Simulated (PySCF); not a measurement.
Field gradients at the hydrogen positions

Compound: (HBe-mu-Me)2, C₂H₈Be₂.
Geometry (PBE0-D3(BJ)/def2-SVP, Å), atoms numbered from 1 in this order:
```
atom  x, y, z in Å
Be1   -0.899    0.530    0.029
H2    -2.057    1.217   -0.046
C3    -0.727   -1.296    0.044
Be4    0.771   -0.426   -0.561
H5     1.712   -0.941   -1.377
C6     0.780    1.254    0.175
H7    -1.394   -1.158    0.919
H8    -1.309   -1.848   -0.709
H9     0.059   -1.990    0.406
H10    0.297    1.702    1.068
H11    1.016    2.086   -0.503
H12    1.750    0.871    0.554
```

Level: PBE0/pcSseg-1 (PySCF, non-relativistic); Q(2H) = 0.00286 b; rigid geometry, the same for H and D, with no vibrational averaging.

Problem. Rank these positions by the coupling χzz of a deuteron there, largest first.
A. H8 (hydrogen on carbon)
B. H10 (hydrogen on carbon)
C. H5 (hydrogen on beryllium)

Solution. A (204 kHz), B (189 kHz), C (83 kHz).

Problem. Give the electric field gradient Vzz (the principal value of largest size), its asymmetry and the 2H coupling at each hydrogen.

Solution. 
| atom | bonded to | bond length (Å) | Vzz (au) | η | χzz (kHz) |
| --- | --- | --- | --- | --- | --- |
| H2 | Be1 | 1.348 | 0.1237 | 0.04 | 83 |
| H5 | Be4 | 1.348 | 0.1237 | 0.04 | 83 |
| H7 | C3 | 1.110 | 0.2809 | 0.02 | 189 |
| H8 | C3 | 1.099 | 0.3033 | 0.06 | 204 |
| H9 | C3 | 1.110 | 0.2808 | 0.02 | 189 |
| H10 | C6 | 1.110 | 0.2807 | 0.02 | 189 |
| H11 | C6 | 1.099 | 0.3034 | 0.06 | 204 |
| H12 | C6 | 1.110 | 0.2808 | 0.02 | 189 |

Problem. Average by the element that carries the hydrogen.

Solution. on Be: 83 kHz over 2 positions, mean bond length 1.348 Å; on C: 194 kHz over 6 positions, mean bond length 1.106 Å.

Problem. A static deuteron (I = 1) shows a doublet split by (3/2)χ, (3/4)χ(1 + η) and (3/4)χ(1 − η) with the field along z, y and x of the gradient. What are these for H12?

Solution. With |χ| = 188.7 kHz and η = 0.020: 283, 144 and 139 kHz, to first order and without motion.

Isolated species at its PBE0-D3(BJ)/def2-SVP geometry, gas phase. A larger basis could move these couplings by a tenth or more.

The run behind these numbers computed NMR shieldings as well. Hardware: one thread, x86-64 server, on a shared host. Cost: 5.3 s wall.
